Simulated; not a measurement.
Reactions of `[F][GeH2][SiH3]`.

Gas-phase electronic energies from the program, PBE0-D4/def2-TZVP geometries. CCSD(T)/CBS adds triple-zeta CCSD(T) − MP2 to the extrapolated MP2 energy (def2 sets, frozen cores). This one scheme is used for every species. Functionals use def2-TZVPP. For Ge outer-core shells are correlated without core-valence functions, which leaves a few kJ/mol of doubt a bond. Scalar relativity is left out up to krypton. Each species was taken in one conformer, which may not be the lowest.

| reaction | B2PLYP (kcal/mol) | CCSD(T)/CBS(def2) (kcal/mol) |
| --- | --- | --- |
| `[F][GeH2][SiH3]` + H₂S → `[SiH3]S` + `[F][GeH3]` | -10.0 | -9.6 |
| `[F][GeH2][SiH3]` + `CS[SiH](O)S` → `[OH][GeH]([F])[SiH3]` + `CS[SiH2]S` | 13.2 | 13.6 |
| `[F][GeH2][SiH3]` + `BO[SiH3]` → `BO[SiH2][GeH2][F]` + SiH₄ | 1.7 | 1.8 |
| `[F][GeH2][SiH3]` + `BO[SiH2]S` → `BO[SiH2][GeH2][F]` + `[SiH3]S` | 4.6 | 4.8 |
| `[F][GeH2][SiH3]` + H₂ → `[SiH3][GeH3]` + H–F | 7.9 | 5.7 |

Largest T1 diagnostic: 0.013, for `BO[SiH2][GeH2][F]`.

Wall times of runs on species here: PBE0-D4/def2-TZVP vibrational analysis (12 runs), 0.15 s to 2.7 min each. They ran on 2 to 4 threads of various AMD EPYC, Arm Neoverse and Intel Xeon processors (where recorded). Some shared hosts; development build.
